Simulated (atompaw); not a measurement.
Scattering properties, PAW (atompaw) potential for Lu

- Element: lutetium
- Generator: atompaw 4.2.0.5
- Type: PAW
- Functional: PBE
- Relativity: scalar-relativistic
- Frozen core: [Xe] 4f14
- Valence charge: 3
- Reference configuration: 5d1 6s1.75 6p0 (charge +0.25)
- Partial waves: 6s (bound): rc 3.34 bohr; 6s channel at 1.15 Ry: rc 3.34 bohr; 6p (bound, empty): rc 3.34 bohr; 6p channel at 0.7 Ry: rc 3.34 bohr; 5d (bound): rc 2.74 bohr; 5d channel at 0.8 Ry: rc 2.74 bohr
- Local potential: ultrasoft scheme with l = 3 at 0 Ry, radius 2.84 bohr
- Core correction: smooth core density matched at 2.06 bohr
- Augmentation charge: sinc compensation charge, radius 3.18 bohr; PAW radius 3.34 bohr; waves and projectors: custom polynom vanderbiltortho

The phase is arctan(r·u′/u) with u = r·R(r), unwrapped; energies in Ry, scanned from -2 to 5 Ry. A pole is an energy at which the radial function vanishes at the test radius. The pseudo phase is shifted by a multiple of π to meet the all-electron one at the reference energy, and phase errors are pseudo minus all-electron; the curves can meet again beyond the range given. Levels narrower than the energy grid can be missing from the lists of poles.

For each channel, where are the poles, and over which energies does the pseudopotential scatter like the atom?

```json
{"channel": "s", "radius (bohr)": "3.36", "reference energy (Ry)": "-0.44", "poles, all-electron": "0.74", "poles, pseudo": "0.74", "unbroken range about the reference energy with phases within 0.05 rad": "below 2.8", "phase error 1 Ry above the reference energy (rad)": "-0.000"}
{"channel": "p", "radius (bohr)": "3.36", "reference energy (Ry)": "-0.18", "poles, all-electron": "1.79", "poles, pseudo": "-0.84, 1.81", "unbroken range about the reference energy with phases within 0.05 rad": "-0.8 to 3.3", "phase error 1 Ry above the reference energy (rad)": "+0.000"}
{"channel": "d", "radius (bohr)": "3.36", "reference energy (Ry)": "-0.23", "poles, all-electron": "0.13, 3.74", "poles, pseudo": "0.13, 3.71", "unbroken range about the reference energy with phases within 0.05 rad": "the whole range", "phase error 1 Ry above the reference energy (rad)": "+0.000"}
```

Note: ghost state, extra bound levels that the all-electron valence spectrum of the same l lacks: p at -11.9 eV. A true bound ghost makes a file unfit for plane-wave use.

Phases in the d channel:

| E (Ry) | all-electron | pseudo |
| --- | --- | --- |
| -2.00 | 1.347 | 1.347 |
| -1.52 | 1.307 | 1.307 |
| -1.04 | 1.226 | 1.226 |
| -0.56 | 0.924 | 0.924 |
| -0.08 | -1.330 | -1.330 |
| 0.40 | -1.707 | -1.707 |
| 0.88 | -1.903 | -1.903 |
| 1.36 | -2.371 | -2.372 |
| 1.84 | -3.893 | -3.896 |
| 2.32 | -4.431 | -4.433 |
| 2.80 | -4.586 | -4.588 |
| 3.28 | -4.662 | -4.665 |
| 3.76 | -4.714 | -4.717 |
| 4.24 | -4.758 | -4.763 |
| 4.72 | -4.804 | -4.813 |

Cost: the atompaw run behind this needed 8.8 s of wall time on one thread (processor not recorded).
